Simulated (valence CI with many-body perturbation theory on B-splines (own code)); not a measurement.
The numbers below are computed, except where a source is named.
## Rg⁹⁷⁺: what the settings do

Method: relativistic CI+MBPT: four valence electrons over a frozen Dirac-Fock core [Ne], a basis of 6 s, 6 p, 5 d, 3 f, 1 g functions for each j, with the one-electron correlation potential Σ1, the two-electron term Σ2, the three-electron term Σ3, Breit, model QED; selected CI, second order for the rest, scaled by the run's own slope (own B-spline code, finite nucleus).

No measured spectrum was set against this ion. As an estimate, large intervals hold to a few tenths of a per cent, small ones and those within an open d or f shell to about a per cent. The start configuration was taken from a lighter ion of the sequence.

The reference run has the lowest level (3s^2 3p1/2^2) J=0 and an ionisation energy of 18852.5 eV. Its largest variational space holds 9992 state functions.

Levels are named by their leading jj configuration (3d3/2^4 stands for four electrons in 3d with j = 3/2), which in mixed levels can hold well under half, so a name can repeat and another be missing.

Changed runs:
A. Davidson tolerance 2e-05 → 0.0003
B. Breit term on → off
C. box radius (bohr) 0.86008 → 1.28
D. box radius (bohr) 0.86008 → 0.38 (bad on purpose)

Excitation energies of the reference run in Ry, and shifts in cm⁻¹:

```csv
Level,Reference,A,B,C,D
(3s^2 3p1/2 3p3/2) J=1,208.15,0,+262279,-1.2,+1542
(3s^2 3p1/2 3p3/2) J=2,209.09,0,+277659,-1.2,+1525
(3s 3p1/2^2 3p3/2) J=2,232.30,0,+106576,-2.0,+1500
(3s 3p1/2^2 3p3/2) J=1,234.84,0,+134026,-1.9,+1252
(3s^2 3p1/2 3d3/2) J=2,235.25,0,+276940,-1.5,+460
(3s^2 3p1/2 3d3/2) J=1,242.16,0,+218246,-1.7,+861
(3s 3p1/2^2 3d3/2) J=1,260.08,0,+83551,-2.3,+487
(3s 3p1/2^2 3d3/2) J=2,261.10,0,+97171,-2.3,+474
(3s^2 3p1/2 3d5/2) J=2,276.26,0,+335917,-1.7,+871
(3s^2 3p1/2 3d5/2) J=3,276.62,0,+361724,-1.7,+864
(3s 3p1/2^2 3d5/2) J=3,300.50,0,+181199,-2.4,+885
(3s 3p1/2^2 3d5/2) J=2,302.44,0,+168205,-2.4,+921
Ionisation energy (eV),18852.5,0,+52.4,-0.0002,-0.038
```

No effect on these energies: A.

Time and hardware: 5 timed runs behind this took 9.6 to 11 s of wall time each (median 10 s), on one thread of Arm Neoverse V2. The hosts were shared with other jobs, which can slow a run.
